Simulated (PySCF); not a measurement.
Precursor series M(amd)X3, M = Zr. All species are isolated molecules in the gas phase. One relaxed conformer stands for each flexible species; it need not be the lowest.

Level of theory: TPSSh-D3(BJ)/def2-TZVP // BP86-D3(BJ)/def2-SVP in PySCF. All candidates: neutral, multiplicity 1. 

The HOMO is -6.63 eV and the LUMO is -2.06 eV. The HOMO–LUMO gap is 4.57 eV.

### Question
Say which member has these values.
A. [Zr(formamidinato)(H)3]
B. [Zr(formamidinato)(Br)3]
C. [Zr(formamidinato)(F)3]
D. [Zr(formamidinato)(Cl)3]

### Answer
A, [Zr(formamidinato)(H)3]. The others give [Zr(formamidinato)(Cl)3]: -7.13 eV, -2.69 eV, 4.44 eV; [Zr(formamidinato)(Br)3]: -7.11 eV, -2.81 eV, 4.30 eV; [Zr(formamidinato)(F)3]: -6.94 eV, -1.81 eV, 5.13 eV
